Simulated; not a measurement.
Input:

Input:
```yaml
crystal:
  periodic: [false, false, false]
  atoms:
    - {symbol: F, position_ang: [-0.74143882, 1.58853447, -0.55811765]}
    - {symbol: C, position_ang: [-0.56626138, 0.49865564, 0.17848557]}
    - {symbol: Cl, position_ang: [-1.87716133, -0.61117148, 0.06719502]}
    - {symbol: Br, position_ang: [1.19949315, -0.19710940, 0.08028086]}
basis:
  gaussian:
    orbitals: 6-31G*
magnetization: {spin_polarized: true, initial_magnetization: 1}
correlation: {method: ccsd_t, electrons: outside_noble_gas}
```

Task: Which total energy does the run end on?

Result: -3169.39279 Eh (CCSD(T)/6-31G*).

It need not be the lowest isomer of its formula.
